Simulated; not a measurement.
The numbers below are computed, except where a source is named.
The carbon ion C+, configuration [He] 2s1.75 2p1.25 (fractional occupations, a model configuration).

Level of theory: scalar-relativistic Kohn-Sham, XLYP, spin-polarised, spherical densities, finite nucleus; open shells are filled with parallel spins first; Fermi nuclear charge, rms radius 2.4702 fm (a radial shooting solver on a logarithmic mesh with Libxc functionals).

Energy parts (eV):
total: -1017.914
kinetic: 1016.217
electron-nucleus: -2310.336
Hartree: 409.104
exchange-correlation: -132.898

Orbitals (lengths in bohr, moments of r in powers of bohr; <r^-3> diverges for s and p1/2; r(max) is where P^2 peaks):
orbital,occ.,eigenvalue (eV),<r^2>,<r^-3>,r(max),<r>
1s up,1,-289.3357,0.09932,-,0.1738,0.2707
1s down,1,-288.5576,0.09894,-,0.1737,0.2702
2s up,1,-26.6784,2.497,-,1.161,1.448
2s down,0.75,-24.0954,2.667,-,1.176,1.491
2p up,1.25,-17.9643,2.731,2.342,1.087,1.476

The highest occupied level is 2p up at -17.964 eV. Spin moment in Bohr magnetons: 1.5. The electron density at the nucleus is 131.1 e/bohr^3 (large components only).

Empty levels of this run are not shown, since the potential may be unsettled where no density lies.

Run time: the calculation behind this took 0.27 s of wall time on one thread (processor not recorded).
